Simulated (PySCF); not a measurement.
Steps of a relaxation of [Eu(HCOO)3]−

[Eu(HCOO)3]− (singlet in the valence; each metal's 4f electrons, 7 of them, lie in its core potential, out of spins and levels). PySCF 2.14.0, RKS PBE0, Eu lcecp-0-SVP with ECP53, O def2-SVP, C def2-SVP, H def2-SVP; non-relativistic Hamiltonian with scalar-relativistic core potentials where named; density fitting; no spin-orbit coupling. Origin of the start: displaced along the imaginary mode. Columns: position (Å) and force (eV/Å). Energies are counted from the last step; some of the 5 steps are shown. Forces carry noise of the integration grid, about 0.01 to 0.03 eV/Å.

Run from Python with OMP_NUM_THREADS=4. Where DIIS fails, smearing, a level shift and second-order steps follow.
It took 110 s on 4 threads of AMD EPYC (Zen 3) (shared host), from the converged density of the start.

```xyz
13
step 0  E = 0.150 eV
Eu    0.0000    0.0000    0.0000     0.00    0.00    0.00
O     2.3259    0.2500    1.1140     0.50   -0.38   -1.72
O     2.3259   -0.2500   -1.1140     0.50    0.38    1.72
C     2.8985    0.0000    0.0000    -0.98    0.00    0.00
H     4.0240    0.0000    0.0000    -0.10    0.00    0.00
O    -1.3795    1.8893    1.1140     0.08    0.63   -1.70
O    -0.9464    2.1393   -1.1140    -0.59    0.25    1.70
C    -1.4492    2.5102    0.0000     0.49   -0.85    0.00
H    -2.0120    3.4849    0.0000     0.05   -0.09    0.00
O    -0.9465   -2.1393    1.1140    -0.59   -0.25   -1.70
O    -1.3795   -1.8893   -1.1140     0.08   -0.63    1.70
C    -1.4492   -2.5101    0.0000     0.49    0.85    0.00
H    -2.0120   -3.4849    0.0000     0.05    0.09    0.00
```

```xyz
13
step 1  E = 0.040 eV
Eu    0.0000    0.0000    0.0000     0.00    0.00    0.00
O     2.3352    0.2442    1.0776    -0.52    0.20    0.86
O     2.3352   -0.2442   -1.0776    -0.52   -0.20   -0.86
C     2.8973    0.0000    0.0000     0.85    0.00    0.00
H     4.0214    0.0000    0.0000     0.12    0.00    0.00
O    -1.3791    1.9002    1.0776     0.09   -0.54    0.87
O    -0.9561    2.1444   -1.0776     0.42   -0.34   -0.87
C    -1.4486    2.5091    0.0000    -0.42    0.73    0.00
H    -2.0107    3.4826    0.0000    -0.06    0.11    0.00
O    -0.9561   -2.1444    1.0776     0.42    0.34    0.87
O    -1.3791   -1.9002   -1.0776     0.09    0.54   -0.87
C    -1.4486   -2.5091    0.0000    -0.42   -0.73    0.00
H    -2.0107   -3.4826    0.0000    -0.06   -0.11    0.00
```

```xyz
13
step 3  E = 0.000 eV
Eu    0.0000    0.0000    0.0000     0.00    0.00    0.00
O     2.3276    0.2442    1.0870    -0.01    0.00   -0.02
O     2.3276   -0.2442   -1.0870    -0.01    0.00    0.02
C     2.9002    0.0000    0.0000    -0.01    0.00    0.00
H     4.0257    0.0000    0.0000     0.00    0.00    0.00
O    -1.3753    1.8937    1.0870     0.01   -0.01    0.00
O    -0.9524    2.1379   -1.0870     0.00   -0.01    0.00
C    -1.4501    2.5117    0.0000     0.01   -0.01    0.00
H    -2.0128    3.4864    0.0000     0.00    0.00    0.00
O    -0.9524   -2.1379    1.0870     0.00    0.01    0.00
O    -1.3753   -1.8937   -1.0870     0.01    0.01    0.00
C    -1.4501   -2.5116    0.0000     0.01    0.01    0.00
H    -2.0129   -3.4864    0.0000     0.00    0.00    0.00
```

Question: Where does the relaxation end?

Answer: It converges at step 4 in D3:
```xyz
13
step 4  E = 0
Eu    0.0000    0.0000    0.0000
O     2.3262    0.2425    1.0871
O     2.3262   -0.2425   -1.0871
C     2.8989    0.0000    0.0000
H     4.0244    0.0000    0.0000
O    -1.3731    1.8933    1.0871
O    -0.9531    2.1358   -1.0871
C    -1.4495    2.5106    0.0000
H    -2.0122    3.4853    0.0000
O    -0.9531   -2.1358    1.0871
O    -1.3731   -1.8933   -1.0871
C    -1.4495   -2.5105    0.0000
H    -2.0122   -3.4852    0.0000
```

Question: How did the contacts change?

Answer: 
| contact | start (Å) | end (Å) |
| --- | --- | --- |
| Eu1–O2 (HCOO) | 2.591 | 2.579 |
| Eu1–O7 (HCOO) | 2.591 | 2.579 |
| Eu1–O11 (HCOO) | 2.591 | 2.579 |


An lcecp potential fixes the number of 4f electrons, so in runs with it no electron can move into or out of that shell.
